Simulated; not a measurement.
Species: Po51+. Configuration: [Ar] 3d10 4s2 4p3 (the NIST ground configuration).

All-electron calculation, scalar-relativistic Kohn-Sham, BLYP, spin-polarised, spherical densities, finite nucleus; open shells are filled with parallel spins first (spin-orbit coupling, left out, can overturn this in heavy ions); Fermi nuclear charge, rms radius 5.5628 fm. Program: a radial shooting solver on a logarithmic mesh with Libxc functionals.

Energy parts (hartree):
total: -20243.1162
kinetic: 23276.6137
electron-nucleus: -46953.1954
Hartree: 3729.1177
exchange-correlation: -295.6522

Orbitals (lengths in bohr, moments of r in powers of bohr; r(max) is where P^2 peaks; r(90%) holds 90 % of the orbital's charge):
| orbital | occ. | eigenvalue (hartree) | r(90%) | r(max) |
|---|---|---|---|---|
| 1s up | 1 | -3527.702 | 0.0285 | 0.009481 |
| 1s down | 1 | -3527.561 | 0.0285 | 0.009481 |
| 2s up | 1 | -719.2411 | 0.102 | 0.05522 |
| 2s down | 1 | -719.1644 | 0.102 | 0.05522 |
| 2p up | 3 | -628.7775 | 0.0972 | 0.04617 |
| 2p down | 3 | -628.6605 | 0.0972 | 0.04618 |
| 3s up | 1 | -246.4476 | 0.243 | 0.1546 |
| 3s down | 1 | -246.3214 | 0.243 | 0.1546 |
| 3p up | 3 | -220.4858 | 0.250 | 0.1548 |
| 3p down | 3 | -220.3430 | 0.250 | 0.1548 |
| 3d up | 5 | -195.7351 | 0.233 | 0.1256 |
| 3d down | 5 | -195.6033 | 0.233 | 0.1256 |
| 4s up | 1 | -119.0165 | 0.466 | 0.3268 |
| 4s down | 1 | -118.3773 | 0.467 | 0.3264 |
| 4p up | 3 | -109.2454 | 0.486 | 0.3383 |
| 4p down | 0 | -108.6064 | 0.486 | 0.3380 |

The highest occupied level is 4p up at -2972.7 eV. For comparison, the ionisation energy in NIST's Atomic Spectra Database is 2938 eV (theoretical). In exact Kohn-Sham theory the highest level is minus the ionisation energy; the functional's error, spin-orbit coupling or QED terms that a run lacks, the filling of open shells and the uncertainty of a tabulated value can all part the two. The spin density at the nucleus is -98.81 e/bohr^3 (1s -81.95, 2s 21.89, 3s 8.18, 4s -46.92).

Cost: the run behind this took 0.18 s on one thread (processor not recorded).
